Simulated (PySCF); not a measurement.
# Removing the step error of a finite difference

System: C3H10SeSi (SMILES CC(C)[Se][SiH3]), singlet, at a GFN2-xTB geometry, atoms displaced at random by about 0.03 Å a coordinate. Level: PBE/STO-3G, gradient in PySCF. Sums are taken with unrounded values, so a last digit can differ.

Central differences of the energy along x of atom 7 gave a gradient component of -0.011803 Eh/bohr at step 0.05 and -0.011314 Eh/bohr at step 0.2 (atomic units).

Task: Extrapolate to zero step.

Result: The leading error of a symmetric difference goes as h², so A(h) = A0 + c h². Then c = (-0.011314 - (-0.011803))/(0.2² - 0.05²) = 0.0131 (atomic units) and A0 = -0.011803 - c × 0.05² = -0.011836 Eh/bohr. The analytic value from the same program and level (with grid response) is -0.011836 Eh/bohr: the smaller step missed it by 0.000033, the extrapolation by 0.000001.
